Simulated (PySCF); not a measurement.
NICS in isomers of C8H9N.

NICS = −σ at a ghost point: NICS(0) at the centroid of the ring atoms, NICS(1) 1 Å to either side along the normal of their mean plane, zz for the tensor component along that normal. Level: GIAO PBE0/pcSseg-1 (PySCF, non-relativistic, gas phase) on the GFN2-xTB geometries, one conformer each. Atom numbers follow the mapped SMILES.

Task: Order these rings by mean NICS(1)zz, lowest (most negative) first (ppm).
A. ring C4–C5–C6–N7–C8–C9 in `[CH2:1]=[CH:2][CH2:3][c:4]1[cH:5][cH:6][n:7][cH:8][cH:9]1`
B. ring C3–C4–C5–C6–C8–C9 in `[CH2:1]=[N:2][c:3]1[cH:4][cH:5][c:6]([CH3:7])[cH:8][cH:9]1`
C. ring C3–C4–C5–C6–C7 in `[CH:1]#[C:2][C@@H:3]1[CH2:4][CH2:5][CH2:6][C@H:7]1[C:8]#[N:9]`

Result: A (-28.3), B (-26.8), C (-3.9).

```csv
SMILES,ring,NICS(0),NICS(1),NICS(1)zz,HOMA,rms pucker (Å),ring atoms with four or more neighbours
C=CCc1ccncc1,6-membered ring with N; formal bonds all aromatic,-7.5,-11.2,-28.3,0.99,0.00,0
C=Nc1ccc(C)cc1,6-membered carbocycle; formal bonds all aromatic,-8.5,-10.7,-26.8,0.99,0.01,0
C#C[C@@H]1CCC[C@H]1C#N,5-membered carbocycle; formal bonds all single,-6.0,-4.2,-3.9,–,0.18,5
```

NICS(0) gives another order. The isotropic NICS(1) gives the same order. HOMA uses Krygowski's 1993 parameters; it is left out where a ring has a four-coordinate atom, a triple bond, no multiple bond or a kind of bond without parameters. NICS(1) and NICS(1)zz are means over the two faces.

Time and hardware: 3 timed runs behind this (PBE0/pcSseg-1 NMR shielding; inputs of 18 atoms) took 32 s to 2.5 min of wall time each, on one thread of Arm Neoverse V2 or Intel Xeon at 2.5 GHz (where recorded). Some machines were shared with other jobs, which can slow a run.
